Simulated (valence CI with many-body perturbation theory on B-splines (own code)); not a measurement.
Hyperfine factors and g values of Fm79+

Computed by relativistic CI+MBPT: three valence electrons over a frozen Dirac-Fock core [Ar], radial functions for each j: 9 s, 9 p, 10 d, 8 f, 5 g, 3 h, 1 i, with the one-electron correlation potential Σ1 (screened to all orders), the two-electron term Σ2, the three-electron term Σ3, Breit, model QED; selected single and double excitations, second order for the rest (own B-spline code, finite nucleus).

No measured spectrum was set against this ion. As an estimate, large intervals hold to a few tenths of a per cent, small ones and those within an open d or f shell to about a per cent. The list stops below the first excitations out of the core. Only levels of the ground parity were solved; by the run's estimate the other parity begins above the list, which can be wrong where configurations are misplaced.

A/g_I is the dipole constant over the nuclear g factor μ/I (μ in nuclear magnetons, uniformly magnetised nucleus), B/Q the quadrupole constant per barn. Both hold the static response of the core; the bare values leave it out. Large factors of s and p1/2 electrons are usually good to 5 to 10 %; those of open d and f shells near neutrality can be off by tens of per cent, and small factors of p3/2, d and f electrons come from cancelling terms and can be off by a factor of two or in sign, in half-filled shells by more. B is blank for J = 1/2, where it vanishes, and for nearly pure S terms. Energies count from the lowest level.

Levels are named by their leading jj configuration (3d3/2^4 stands for four electrons in 3d with j = 3/2), which in mixed levels can hold well under half, so a name can repeat and another be missing. Letters in brackets count levels of one name in rising energy.

```csv
Level,E (cm⁻¹),g,A/g_I (MHz),A/g_I bare,B/Q (MHz/b),B/Q bare
(3d3/2^3) J=3/2,0,0.752,325000,324000,-235000,-236000
(3d3/2^2 3d5/2) J=5/2 [a],2341700,1.048,180000,181000,-129000,-130000
(3d3/2^2 3d5/2) J=3/2,2411800,1.131,143000,146000,-26100,-26100
(3d3/2^2 3d5/2) J=9/2,2436100,1.005,207000,209000,245000,244000
(3d3/2^2 3d5/2) J=7/2,2455300,1.012,201000,202000,106000,106000
(3d3/2^2 3d5/2) J=1/2,2475000,1.743,-161000,-155000,,
(3d3/2^2 3d5/2) J=5/2 [b],2776800,1.176,123000,125000,396000,396000
```

The calculation behind this took 20 s on one thread of Intel Xeon 6975P-C (Granite Rapids). The host was shared with other jobs, which can slow a run.
